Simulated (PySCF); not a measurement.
Species: C6H3FN2S.
Atom-mapped SMILES: `[F:1][c:2]1[cH:3][cH:4][c:5]2[s:6][n:7][n:8][c:9]2[cH:10]1`

NICS = −σ at a ghost point: NICS(0) at the centroid of the ring atoms, NICS(1) 1 Å to either side along the normal of their mean plane, zz for the tensor component along that normal. Level: GIAO PBE0/pcSseg-1 (PySCF, non-relativistic, gas phase) on the GFN2-xTB geometry, one conformer.

Ring bond lengths (Å), with Mayer bond orders in brackets: C2–C3 1.399 (1.37), C3–C4 1.376 (1.48), C4–C5 1.389 (1.31), C5–C9 1.421 (1.16), C9–C10 1.396 (1.32), C10–C2 1.373 (1.48); C5–S6 1.726 (1.18), S6–N7 1.675 (1.07), N7–N8 1.242 (1.62), N8–C9 1.355 (1.18), C9–C5 1.421 (1.16).

Question: Give the NICS values of each ring in ppm.

Answer: 
| ring | type | NICS(0) | NICS(1), two faces | NICS(1)zz, two faces | rms pucker (Å) | centre to ring atoms, mean (Å) |
| --- | --- | --- | --- | --- | --- | --- |
| C2–C3–C4–C5–C9–C10 | 6-membered carbocycle; formal bonds all aromatic | -11.0 | -11.8 / -11.8 | -28.8 / -28.8 | 0.00 | 1.39 |
| C5–S6–N7–N8–C9 | 5-membered ring with 2 N and S; formal bonds all aromatic | -11.3 | -12.7 / -12.7 | -29.7 / -29.8 | 0.00 | 1.26 |

Question: What do they say, and how far can they be read as aromaticity?

Answer: 
- C2–C3–C4–C5–C9–C10: mean NICS(1)zz -28.8 ppm, shielded, aromatic by this magnetic criterion (flat ring, no four-coordinate atom), though in fused rings the probe also feels the neighbouring ring.
- C5–S6–N7–N8–C9: mean NICS(1)zz -29.8 ppm, shielded. For a flat ring without four-coordinate atoms the NICS criterion counts such a value as aromatic, though in fused rings the probe also feels the neighbouring ring.

Question: How equal are the bonds by HOMA? HOMA = 1 − mean of α(R − Ropt)² over the ring bonds, with Krygowski's 1993 parameters (CC: Ropt 1.388 Å, α 257.7 Å⁻²).

Answer: 
- C2–C3–C4–C5–C9–C10: HOMA 0.93 = 1 − EN − GEO, with mean bond length 1.392 Å, EN = α(Ropt − mean)² = 0.005 and GEO = α × variance = 0.066. The geometric and the magnetic index point the same way.

Question: What are the shieldings of the ring atoms and their hydrogens in the same run (means over atoms taken as equivalent)?

Answer: 
```
   atoms                  environment  σ isotropic (ppm)  principal values of the symmetric part, first atom (ppm)
      C2          aromatic C–F carbon               15.4                                         -67.5, 29.6, 84.2
      C3           aromatic CH carbon               64.1                                        -24.6, 50.8, 166.0
      C4           aromatic CH carbon               60.9                                        -36.2, 38.1, 180.8
      C5  ring-fusion aromatic carbon               38.8                                         -30.7, 3.3, 143.7
      S6                  ring sulfur                2.9                                      -498.7, 193.6, 313.8
      N7       pyridine-type nitrogen             -209.0                                     -559.9, -185.3, 118.0
      N8       pyridine-type nitrogen             -209.6                                     -614.4, -180.6, 166.3
      C9  ring-fusion aromatic carbon               28.1                                         -26.9, 13.1, 97.9
     C10           aromatic CH carbon               70.2                                         -3.8, 48.1, 166.3
 H on C3            aromatic hydrogen              23.97                                          19.7, 24.9, 27.3
 H on C4            aromatic hydrogen              23.28                                          17.7, 24.6, 27.6
H on C10            aromatic hydrogen              22.99                                          18.5, 23.9, 26.6
```

Run time: the PBE0/pcSseg-1 NMR shielding run behind this (13 atoms in its input) took 1.7 min of wall time on one thread (processor not recorded).
